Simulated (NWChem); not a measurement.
System: C$_{2}$H$_{6}$O$_{2}$Si; SMILES [SiH2]1OC[C@@H]1O

Input file for NWChem:

```
start job
memory heap 200 mb stack 900 mb global 1100 mb
geometry units angstroms noautoz
  O      0.267217    -1.941809     0.333962
  C      0.025205    -0.808147    -0.495339
  C     -1.296043    -0.109773    -0.066898
  O     -0.840302     1.230139     0.286677
  Si     0.783084     0.884896    -0.011867
  H      1.157989    -2.271106     0.140078
  H      0.019388    -1.084327    -1.559278
  H     -2.044678    -0.041795    -0.863917
  H     -1.728533    -0.612492     0.804729
  H      1.399438     1.750932    -1.058845
  H      1.672918     0.888681     1.183592
end
basis spherical
  * library def2-tzvp
end
dft
  xc pbe0
  iterations 150
  semidirect filesize 400000000
  mulliken
end
task dft energy
```

Parts of the log:

```
             Northwest Computational Chemistry Package (NWChem) 7.3.0
             --------------------------------------------------------

 C1  symmetry detected

                             Geometry "geometry" -> ""
                             -------------------------

 Output coordinates in angstroms (scale by  1.889725989 to convert to a.u.)

  No.       Tag          Charge          X              Y              Z
 ---- ---------------- ---------- -------------- -------------- --------------
    1 O                    8.0000     0.23096474    -1.94439057     0.33562453
    2 C                    6.0000     0.02897340    -0.80503719    -0.49658511
    3 C                    6.0000    -1.28105149    -0.07471243    -0.08738498
    4 O                    8.0000    -0.79805888     1.25363219     0.27358317
    5 Si                  14.0000     0.82066844     0.86894482    -0.00108180
    6 H                    1.0000     1.11621540    -2.29528501     0.15477476
    7 H                    1.0000     0.03217763    -1.08083126    -1.56063529
    8 H                    1.0000    -2.01592318     0.01162498    -0.89536030
    9 H                    1.0000    -1.73852947    -0.56686660     0.77748829
   10 H                    1.0000     1.47339102     1.71985038    -1.03837949
   11 H                    1.0000     1.69253202     0.85084475     1.20741618

 Effective nuclear repulsion energy (a.u.)     240.3283197766

                                 NWChem DFT Module
                                 -----------------

 Summary of "ao basis" -> "ao basis" (spherical)
 ------------------------------------------------------------------------------
       Tag                 Description            Shells   Functions and Types
 ---------------- ------------------------------  ------  ---------------------
 O                         def2-tzvp                11       31   5s3p2d1f
 C                         def2-tzvp                11       31   5s3p2d1f
 Si                        def2-tzvp                13       37   5s5p2d1f
 H                         def2-tzvp                 4        6   3s1p

            General Information
            -------------------
          SCF calculation type: DFT
          Wavefunction type:  closed shell.
          No. of atoms     :    11
          No. of electrons :    48
           Alpha electrons :    24
            Beta electrons :    24
          Charge           :     0
          Spin multiplicity:     1
          Use of symmetry is: off; symmetry adaption is: off
          Maximum number of iterations: 150
          AO basis - number of functions:   197
                     number of shells:    81
          Convergence on energy requested:  1.00D-06
          Convergence on density requested:  1.00D-05
          Convergence on gradient requested:  5.00D-04

              XC Information
              --------------
                         PBE0 Method XC Functional
                     Hartree-Fock (Exact) Exchange  0.250
          PerdewBurkeErnzerhof Exchange Functional  0.750
            Perdew 1991 LDA Correlation Functional  1.000 local
           PerdewBurkeErnz. Correlation Functional  1.000 non-local

             Grid Information
             ----------------
          Grid used for XC integration:  medium
          Radial quadrature: Mura-Knowles
          Angular quadrature: Lebedev.
          Tag              B.-S. Rad. Rad. Pts. Rad. Cut. Ang. Pts.
          ---              ---------- --------- --------- ---------
          O                   0.60       49          11.0       434
          C                   0.70       49          10.0       434
          Si                  1.10       88          10.0       590
          H                   0.35       45          12.0       434
          Grid pruning is: on
          Number of quadrature shells:   554
          Spatial weights used:  Erf1

      Superposition of Atomic Density Guess
      -------------------------------------

 Sum of atomic energies:        -516.74553660

      Non-variational initial energy
      ------------------------------

 Total energy =    -519.133194
 1-e energy   =   -1188.501264
 2-e energy   =     429.039750
 HOMO         =      -0.292287
 LUMO         =       0.001991

------------------------------------------------------------
EAF file 0: "./job.aoints.0" size=940048384 bytes
------------------------------------------------------------
               write      read    awrite     aread      wait
               -----      ----    ------     -----      ----
     calls:     1793         0         0         0         0
   data(b): 9.40e+08  0.00e+00  0.00e+00  0.00e+00
   time(s): 0.00e+00  0.00e+00  0.00e+00  0.00e+00  0.00e+00
rate(mb/s): 0.00e+00  0.00e+00
------------------------------------------------------------

     ---------------------------------------------
      Total Density - Mulliken Population Analysis
     ---------------------------------------------

    Atom       Charge   Shell Charges
 -----------   ------   -------------------------------------------------------
    1 O    8     8.69   0.79  1.18  0.59  0.95  0.25  1.96  2.13  0.80  0.00  0.02  0.00
    2 C    6     6.10   0.86  1.12  0.53  0.68  0.12  1.09  1.27  0.30  0.02  0.09  0.01
    3 C    6     5.93   0.86  1.12  0.53  0.65  0.10  1.08  1.20  0.28  0.02  0.08  0.01
    4 O    8     8.74   0.79  1.18  0.60  0.97  0.25  1.99  2.19  0.74  0.00  0.02  0.00
    5 Si  14    13.26   2.00  0.59  1.39  0.85  0.44  4.11  1.73  0.49  1.06  0.31  0.13  0.12  0.04
    6 H    1     0.56   0.20  0.26  0.06  0.04
    7 H    1     0.87   0.25  0.46  0.14  0.02
    8 H    1     0.87   0.25  0.46  0.14  0.02
    9 H    1     0.87   0.25  0.46  0.14  0.02
   10 H    1     1.06   0.23  0.54  0.28  0.01
   11 H    1     1.06   0.23  0.54  0.28  0.01

[...]
```

Level: PBE0/def2-TZVP. All runs use the structure optimised with B3LYP/6-31G* (spherical d).
